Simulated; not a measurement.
Species: At. Configuration: [Hg] 6p5. All-electron calculation, Dirac Kohn-Sham, exchange-only PBE, spin-unpolarised, spherical densities, finite nucleus; open shells fill j = l - 1/2 first; Fermi nuclear charge, rms radius 5.5391 fm. Program: a radial shooting solver on a logarithmic mesh with Libxc functionals.

Spin-orbit splittings of the eigenvalues, e(l+1/2) - e(l-1/2), with zeta = 2 splitting/(2l+1) and mean radii in bohr:

shell,occ.,splitting (eV),zeta (eV),<r> j=l-1/2,<r> j=l+1/2
2p,6,2600,1733,0.05196,0.06126
3p,6,586.0,390.7,0.1559,0.1728
3d,10,123.3,49.31,0.1498,0.1548
4p,6,146.4,97.58,0.3633,0.3983
4d,10,27.30,10.92,0.4000,0.4111
4f,14,6.494,1.855,0.4150,0.4209
5p,6,29.82,19.88,0.8349,0.9209
5d,10,3.906,1.562,1.104,1.142
6p,5,2.875,1.917,2.405,2.834

Timing: the run behind this took 0.18 s on one thread (processor not recorded).
